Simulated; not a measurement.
Reactions of CH7ClOSi2, SMILES `CO[SiH2][SiH2]Cl`.

Computed with an electronic-structure code on PBE0-D4/def2-TZVP structures; ΔE is electronic, products minus reactants. CBS: MP2 limit from def2 TZ/QZ plus the TZ coupled-cluster correction, frozen cores. This one scheme is used for every species. DFT in def2-TZVPP. For Se outer-core shells are correlated without core-valence functions, which leaves a few kJ/mol of doubt a bond. Scalar relativity is left out up to krypton. Each species was taken in one conformer, which may not be the lowest. Close contacts that the SMILES don't draw, and that count in the energies: S···B 2.15 Å in `CBCS`.

```json
{"reaction": "`CO[SiH2][SiH2]Cl` + `C[SiH2]O` → `C[SiH2]O[SiH2]Cl` + `CO[SiH3]`", "CCSD(T)/CBS(def2) (kcal/mol)": "-31.4"}
{"reaction": "`CO[SiH2][SiH2]Cl` + H–F → `CO[SiH2][SiH2]F` + HCl", "CCSD(T)/CBS(def2) (kcal/mol)": "-5.6"}
{"reaction": "`CO[SiH2][SiH2]Cl` → `O[SiH2]C[SiH2]Cl`", "CCSD(T)/CBS(def2) (kcal/mol)": "?"}
{"reaction": "`CO[SiH2][SiH2]Cl` + H₂O → `CO[SiH2][SiH2]O` + HCl", "CCSD(T)/CBS(def2) (kcal/mol)": "?"}
{"reaction": "`CO[SiH2][SiH2]Cl` + `C[SiH](F)[SiH2]O` → `O[SiH2][SiH2][SiH2]Cl` + `CO[SiH](C)F`", "CCSD(T)/CBS(def2) (kcal/mol)": "-13.2"}
{"reaction": "`CO[SiH2][SiH2]Cl` + `C=C=N` → `C=C=N[SiH2]Cl` + `CO[SiH3]`", "CCSD(T)/CBS(def2) (kcal/mol)": "-18.4"}
{"reaction": "`CO[SiH2][SiH2]Cl` + `N[SiH3]` → `CO[SiH2]N[SiH3]` + `[SiH3]Cl`", "CCSD(T)/CBS(def2) (kcal/mol)": "-19.9"}
{"reaction": "`CO[SiH2][SiH2]Cl` + `CBCS` → `CB[SiH2][SiH2]Cl` + `COCS`", "CCSD(T)/CBS(def2) (kcal/mol)": "42.6"}
{"reaction": "`CO[SiH2][SiH2]Cl` + `FC(F)N[SiH3]` → `[SiH3]N[SiH2][SiH2]Cl` + `COC(F)F`", "CCSD(T)/CBS(def2) (kcal/mol)": "?"}
{"reaction": "`CO[SiH2][SiH2]Cl` + `C[Se][SiH2]O` → `CO[SiH2][Se]C` + `O[SiH2][SiH2]Cl`", "CCSD(T)/CBS(def2) (kcal/mol)": "-1.2"}
```

(1) Fill in the missing values. (An estimate is asked.)

Largest T1 diagnostic: 0.015, for `C=C=N`.

Results:

(1) The program gave: `CO[SiH2][SiH2]Cl` → `O[SiH2]C[SiH2]Cl`: -29.2 kcal/mol; `CO[SiH2][SiH2]Cl` + H₂O → `CO[SiH2][SiH2]O` + HCl: +3.7 kcal/mol; `CO[SiH2][SiH2]Cl` + `FC(F)N[SiH3]` → `[SiH3]N[SiH2][SiH2]Cl` + `COC(F)F`: +4.8 kcal/mol.

Wall-clock times of runs on species here (2 to 14 atoms): PBE0-D4/def2-TZVPP single point (27 runs), 0.15 to 10 s each on 2 to 4 threads, plus one NVIDIA H100 GPU for one of the runs; PBE0-D4/def2-TZVP vibrational analysis (18 runs), 0.8 s to 11 min each on 2 to 4 threads, plus one NVIDIA H100 GPU for one of the runs. They ran on various AMD EPYC, Arm Neoverse and Intel Xeon processors (where recorded). Some hosts and some GPUs were shared, so the times are rough. The program was a development build.
